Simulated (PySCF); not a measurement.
This PySCF input asks for the NMR shieldings of `CCC[Si](O)(O)[Se]C`, C₄H₁₂O₂SeSi; the geometry comes from GFN2-xTB.

```python
import basis_set_exchange as bse
import numpy as np
from pyscf import gto, dft
from pyscf.prop import nmr

atoms = """
C    -2.529115    1.228820    0.492501
C    -1.421703    0.583638   -0.331979
C    -0.744216   -0.555345    0.424678
Si    0.730392   -1.320596   -0.500576
O     0.341136   -2.271932   -1.761290
O     1.490661   -2.250768    0.584679
Se    2.149068    0.293735   -1.332256
C     2.597850    1.117972    0.385511
H    -2.128017    1.628141    1.421912
H    -3.296627    0.497947    0.739355
H    -2.994093    2.043759   -0.057679
H    -0.680130    1.342952   -0.594940
H    -1.841964    0.201895   -1.265510
H    -1.473664   -1.339842    0.625079
H    -0.406347   -0.191241    1.394638
H     0.038849   -1.890730   -2.580990
H     2.116919   -2.909793    0.292936
H     1.715189    1.602827    0.790897
H     2.952525    0.347228    1.063286
H     3.378138    1.852011    0.206711
"""
names = dict.fromkeys(["C", "Si", "O", "Se", "H"], "pcSseg-1")
basis = {el: gto.basis.parse(bse.get_basis(n, elements=[el], fmt="nwchem")) for el, n in names.items()}
mol = gto.M(atom=atoms, basis=basis, charge=0, verbose=0)
mf = dft.RKS(mol, xc="PBE0")
mf.grids.level = 2
mf.grids.alignment = dft.numint.BLKSIZE   # the property module wants whole blocks of grid points
mf.conv_tol = 1e-9
mf.kernel()

calc = nmr.RKS(mf)   # GIAO
C = mf.mo_coeff
Co = C[:, mf.mo_occ > 0]
resp = mf.gen_response(singlet=True, hermi=2)
def vind(x):   # induced exchange potential for any number of trial vectors
    d = np.einsum("pi,xij,qj->xpq", C, 2 * x.reshape(-1, C.shape[1], Co.shape[1]), Co, optimize=True)
    return np.einsum("xpq,pi,qj->xij", resp(d - d.transpose(0, 2, 1)), C, Co, optimize=True).ravel()
mo1, _ = nmr.rhf.solve_mo1(calc, with_cphf=vind)
sigma = calc.kernel(mo1)
for i, s in enumerate(sigma):   # ppm
    w = np.linalg.eigvalsh((s + s.T) / 2)
    print("%2d %-2s iso %8.1f  s11 %8.1f  s22 %8.1f  s33 %8.1f" % (i, mol.atom_pure_symbol(i), w.mean(), *w))
```

Task: What does it print?

Result: 
```
 0 C  iso    166.3  s11    152.0  s22    158.9  s33    187.9
 1 C  iso    164.9  s11    157.4  s22    165.2  s33    172.1
 2 C  iso    164.5  s11    145.2  s22    162.9  s33    185.5
 3 Si iso    347.2  s11    318.0  s22    343.0  s33    380.7
 4 O  iso    276.3  s11    252.8  s22    273.6  s33    302.4
 5 O  iso    273.8  s11    254.0  s22    258.8  s33    308.7
 6 Se iso   2010.7  s11   1811.9  s22   1856.3  s33   2363.8
 7 C  iso    179.9  s11    169.2  s22    176.9  s33    193.7
 8 H  iso     30.9  s11     26.6  s22     29.5  s33     36.5
 9 H  iso     30.7  s11     26.4  s22     28.6  s33     37.1
10 H  iso     30.3  s11     25.4  s22     27.5  s33     38.1
11 H  iso     30.1  s11     23.2  s22     31.1  s33     36.0
12 H  iso     30.7  s11     25.2  s22     31.2  s33     35.6
13 H  iso     30.9  s11     26.2  s22     30.2  s33     36.4
14 H  iso     31.0  s11     27.2  s22     31.0  s33     34.7
15 H  iso     29.8  s11     22.0  s22     25.3  s33     42.0
16 H  iso     29.6  s11     22.0  s22     23.0  s33     43.7
17 H  iso     29.9  s11     22.7  s22     29.2  s33     37.9
18 H  iso     29.6  s11     22.9  s22     27.8  s33     38.0
19 H  iso     30.1  s11     23.6  s22     26.7  s33     40.1
```

These numbers come from an equivalent density-fitted implementation of the same equations, which agrees with the script to about 0.01 ppm for H and up to a few tenths of a ppm for heavy atoms, so last digits may differ.

Relativistic effects, spin–orbit coupling among them, are left out; they matter for Se and for the light atoms bonded to it.

Size and cost of the density-fitted run: 227 basis functions, 59 s wall time on 1 thread of an Arm Neoverse V1, shared host; peak memory 1 GiB.
